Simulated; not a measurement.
**Relaxing a trial structure of CH4AlGaGe**

The starting geometry of this gas-phase singlet was optimised with GFN2-xTB.

| atom | x (Å) | y (Å) | z (Å) |
| --- | --- | --- | --- |
| C | -0.5964 | -0.4097 | -0.4382 |
| Al | 0.3053 | 0.1785 | 1.3429 |
| Ga | 0.8775 | 1.4578 | -0.9737 |
| Ge | -2.3534 | -0.2717 | -0.0472 |
| H | -0.1180 | -0.6103 | 2.6218 |
| H | 1.8963 | 0.1162 | 0.9346 |
| H | -0.0829 | 1.7951 | 1.3552 |
| H | -0.0899 | -1.1770 | -1.0310 |

Problem. Where would you expect an optimisation with B3LYP-D3(BJ)/def2-SVP to take it?

Solution. New bonds form, giving a structure with H7 bridging Ge4 and Al2, given below by its coordinates. Contacts that close: C1–Ga3 (2.44 → 2.17 Å), Al2–Ge4 (3.03 → 2.70 Å), Ge4–H7 (3.38 → 1.80 Å).

The energy falls by 0.95 eV over 36 steps:

```
step  E − E(last) (eV)
   1             0.945
   5             0.713
   9             0.617
  13             0.581
  17             0.517
  20             0.498
  24             0.492
  28             0.203
  32             0.002
  36             0.000
```

Final geometry (Å):

```tsv
atom	x (Å)	y (Å)	z (Å)
C	-0.3610	-0.4384	-0.3960
Al	0.3295	0.0982	1.3765
Ga	1.3919	0.5699	-1.1947
Ge	-1.9729	0.4806	0.0263
H	0.4942	-0.6658	2.7476
H	1.5235	1.1268	0.8762
H	-1.0793	1.1877	1.4181
H	-0.4878	-1.2800	-1.0895
```

Frequencies at the end are all real (lowest 111 cm⁻¹). Run with an electronic-structure code, 2.6 min on 2 threads of Intel(R) Xeon(R) Platinum 8259CL CPU @ 2.50GHz (Skylake/Cascade Lake) (shared host).
